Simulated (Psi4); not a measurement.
C3H9SSi, charge -1, singlet, at a GFN2-xTB geometry (a state made from the parent by changing its charge) (a gas-phase anion, which may not be bound at this level). Base run: MP2/6-31G** run with Psi4.

The Psi4 input:
```
memory 2 GB

molecule {
-1 1
C    -0.66527905    1.39158027   -1.26798844
Si   -0.03507884   -0.04241848   -0.15351759
C     1.43819436   -0.76993238   -1.15138511
C    -1.40188933   -1.38222373   -0.33324230
S     0.40325756    0.48763215    1.76479966
H    -0.88868398    1.07031541   -2.28394357
H    -1.56974025    1.82811284   -0.85120668
H     0.07778923    2.18330239   -1.32581044
H     1.82554760   -1.66085812   -0.66299329
H     1.16582809   -1.04088496   -2.17005435
H     2.25285442   -0.05177741   -1.20523852
H    -1.60814861   -1.63892436   -1.37095497
H    -2.33142107   -1.04009766    0.11535357
H    -1.11119842   -2.29398882    0.18299504
}

set {
  basis 6-31g**
}

energy('mp2')
print_variables()
```

Each row names what was changed in the base input (with any setting that the change needs).

```tsv
change	ΔE vs base (kcal/mol)	SCF-reference <S^2>	SCF cycles
base	0.000	0.000	11
charge = 0; multiplicity = 2	55.50	0.758	16
charge = -2; multiplicity = 2	202.5	0.753	21
charge = -1; multiplicity = 3	147.9	2.011	55
reference = unrestricted	0.000	0.000	11
charge = 1; multiplicity = 1	293.8	0.000	31
charge = 0; multiplicity = 4	223.6	3.762	17
charge = -1; multiplicity = 5	320.5	6.018	40
```

Open shells are given as the SCF converged; they aren't shown to be the lowest states, and a large step between rows can be another state.

All states are at the same geometry, so the differences are vertical. Another spin state of an ion may lie lower. Anions depend strongly on diffuse functions, and one that lies above the neutral species isn't bound at this level. A row whose <S^2> is well above S(S+1) is a mixture of spin states.
